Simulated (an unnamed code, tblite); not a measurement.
Two members of one family (Co(III)(chelate)3), computed with the unnamed code in the gas phase. The two geometries come from different levels. Binding counts from free atoms in the multiplicity of their measured ground term, without zero-point energy. Singlets are spin-restricted. Sets without diffuse functions give affinities that are too small. Names give formal oxidation states. A dash marks a value that wasn't run or was left out as unsound. The structures are stationary points that may keep the symmetry of their start. Remarks come from the PBE and PBE0 runs and from stability tests at other levels; not every state was tested. A HOMO above zero means that the electron is unbound at that level and held by the basis, or that self-interaction error raises the level; the energy of removing that electron tells which. HOMO above LUMO (over both spins in singlets and doublets, within one spin in higher multiplets; at PBE or PBE0), or a gap under 0.15 eV within one spin, warns that the state may not be the lowest or that an electron is smeared out.

First: Co(trop)3 (singlet, charge 0, r2SCAN-D4/def2-SVP geometry).

Cartesian coordinates in Å:
```
Co 0.0048 -0.0040 0.0006
O 0.5764 -1.7039 -0.5566
C -0.3982 -2.5277 -0.7066
C -0.1200 -3.8480 -1.1246
C -0.9799 -4.9187 -1.3573
C -2.3718 -4.9919 -1.2435
C -3.2412 -3.9663 -0.8543
C -2.9636 -2.6508 -0.4915
C -1.7300 -1.9672 -0.4095
O -1.7248 -0.7345 -0.0471
H 0.9503 -4.0203 -1.2808
H -0.4834 -5.8418 -1.6786
H -2.8313 -5.9553 -1.4831
H -4.3040 -4.2330 -0.8295
H -3.8123 -2.0156 -0.2193
O 1.7515 0.6872 -0.0363
C 2.0625 1.1827 -1.1804
C 3.3475 1.7432 -1.3575
C 3.9243 2.3348 -2.4778
C 3.3931 2.5463 -3.7550
C 2.1170 2.1933 -4.2050
C 1.0748 1.5623 -3.5303
C 0.9990 1.0976 -2.1990
O -0.0873 0.5404 -1.7947
H 3.9566 1.6852 -0.4499
H 4.9515 2.6887 -2.3300
H 4.0478 3.0402 -4.4800
H 1.8969 2.4498 -5.2484
H 0.1507 1.3824 -4.0900
O 0.1343 -0.4631 1.8168
C -0.2412 0.4892 2.5947
C -0.2041 0.2849 3.9924
C -0.5479 1.1400 5.0358
C -1.0315 2.4529 4.9977
C -1.2847 3.2242 3.8582
C -1.1304 2.9062 2.5119
C -0.6763 1.7151 1.9021
O -0.6234 1.6547 0.6186
H 0.1568 -0.7139 4.2597
H -0.4185 0.7148 6.0370
H -1.2327 2.9266 5.9630
H -1.6629 4.2360 4.0487
H -1.3946 3.6771 1.7796
```

```json
{"level": "PBE-D4/def2-SVP", "HOMO (eV)": "-4.69", "LUMO (eV)": "-2.72", "gap (eV)": "1.97", "vertical IE (eV)": "–", "vertical EA (eV)": "–", "binding per atom (eV)": "5.54"}
{"level": "PBE-D4/def2-TZVP", "HOMO (eV)": "-4.74", "LUMO (eV)": "-2.75", "gap (eV)": "2.00", "vertical IE (eV)": "–", "vertical EA (eV)": "1.04", "binding per atom (eV)": "5.42"}
{"level": "r2SCAN-D4/def2-TZVP", "HOMO (eV)": "-5.06", "LUMO (eV)": "-2.48", "gap (eV)": "2.59", "vertical IE (eV)": "6.74", "vertical EA (eV)": "0.97", "binding per atom (eV)": "5.23"}
{"level": "PBE0-D4/def2-SVP", "HOMO (eV)": "-6.02", "LUMO (eV)": "-1.75", "gap (eV)": "4.27", "vertical IE (eV)": "–", "vertical EA (eV)": "–", "binding per atom (eV)": "5.33"}
{"level": "PBE0-D4/def2-TZVP", "HOMO (eV)": "-6.04", "LUMO (eV)": "-1.78", "gap (eV)": "4.27", "vertical IE (eV)": "7.16", "vertical EA (eV)": "0.75", "binding per atom (eV)": "5.23"}
```

Metal–donor distances: 6 × O 1.88 Å. The relaxed triplet lies at 0.67 eV (PBE0-D4/def2-TZVP) to 0.90 eV (ωB97M-V/def2-TZVP) from the singlet. The relaxed quintet lies at 0.28 eV (PBE0-D4/def2-TZVP) to 0.87 eV (PBE-D4/def2-TZVP) from the singlet. Remarks: restricted SCF unstable in HF, gap within one spin near zero at PBE or PBE0 (+1 doublet), HOMO above LUMO (+1 doublet), HOMO above zero (-1 doublet), gap within one spin near zero at PBE or PBE0 (-1 doublet).

Second: Co(sacsac)3 (singlet, charge 0, PBE-D4/def2-SVP geometry).

```xyz
43

Co    0.066   -0.014   -0.007
S    -1.432    0.096   -1.674
C    -1.090    1.265   -2.860
C    -2.140    1.348   -3.949
C    -0.001    2.147   -2.955
C     1.123    2.329   -2.131
C     2.103    3.410   -2.537
S     1.552    1.520   -0.700
H    -1.666    1.408   -4.951
H    -2.824    0.479   -3.927
H    -2.750    2.267   -3.817
H    -0.029    2.812   -3.838
H     2.389    3.299   -3.603
H     3.019    3.388   -1.918
H     1.633    4.411   -2.425
S    -1.391   -1.396    0.996
C    -1.254   -3.027    0.536
C    -2.275   -3.930    1.197
C    -0.355   -3.629   -0.360
C     0.691   -3.090   -1.130
C     1.451   -4.051   -2.020
S     1.236   -1.485   -1.237
H    -1.796   -4.859    1.569
H    -2.785   -3.426    2.039
H    -3.049   -4.229    0.457
H    -0.491   -4.718   -0.478
H     1.791   -4.934   -1.441
H     2.331   -3.571   -2.488
H     0.788   -4.424   -2.830
S    -1.110    1.648    0.938
C    -0.641    2.037    2.525
C    -1.475    3.136    3.150
C     0.380    1.483    3.315
C     1.312    0.465    3.048
C     2.266    0.101    4.166
S     1.524   -0.462    1.640
H    -0.832    3.866    3.683
H    -2.081    3.672    2.396
H    -2.172    2.700    3.899
H     0.468    1.927    4.322
H     2.774    1.009    4.557
H     3.035   -0.621    3.832
H     1.708   -0.353    5.013
```

What does the change do? Estimate second minus first.


```
              level  Δ HOMO (eV)  Δ LUMO (eV)  Δ gap (eV)  Δ vertical IE (eV)  Δ vertical EA (eV)  Δ binding per atom (eV)
    PBE-D4/def2-SVP         0.13        -0.17       -0.30                   –                   –                    -0.97
   PBE-D4/def2-TZVP        -0.01        -0.29       -0.28                   –                0.38                    -0.91
r2SCAN-D4/def2-TZVP         0.08        -0.54       -0.62               -0.05                0.47                    -0.85
   PBE0-D4/def2-SVP         0.45        -0.63       -1.07                   –                   –                    -0.91
  PBE0-D4/def2-TZVP         0.38        -0.69       -1.07               -0.31                0.67                    -0.86
```

Metal–donor distances: 6 × S 2.24 to 2.25 Å. The relaxed triplet lies at 0.83 eV (RPA@PBE/def2-SVP) to 1.07 eV (PBE-D4/def2-TZVP) from the singlet. Remarks: spin-contaminated (⟨S²⟩ up to 2.13) (triplet), gap within one spin near zero at PBE or PBE0 (+1 doublet), HOMO above LUMO (+1 doublet), HOMO above zero (-1 doublet).

Time and hardware: AMD EPYC 7R13, plus one NVIDIA H100 GPU. For example: PBE-D4/def2-SVP single point in the unnamed code (2 runs), 4.1 to 4.5 s each on one NVIDIA H100 GPU, with 2 to 4 threads; PBE-D4/def2-TZVP single point in the unnamed code (7 runs), 8.5 to 26 s each on one NVIDIA H100 GPU, with 2 to 4 threads; r2SCAN-D4/def2-TZVP single point in the unnamed code (9 runs), 7 to 61 s each on one NVIDIA H100 GPU, with 2 to 4 threads; B97M-V/def2-TZVP single point in the unnamed code (4 runs), 11 to 27 s each on one NVIDIA H100 GPU, with 2 threads; PBE0-D4/def2-TZVP single point in the unnamed code (9 runs), 11 to 51 s each on one NVIDIA H100 GPU, with 2 to 4 threads; PBE-D4/def2-SVP relaxation in the unnamed code, 45 s on one NVIDIA H100 GPU, with 2 threads. The times give a sense of scale, and aren't a controlled comparison. The hosts and some GPUs were shared with other jobs. The unnamed code was a development build.
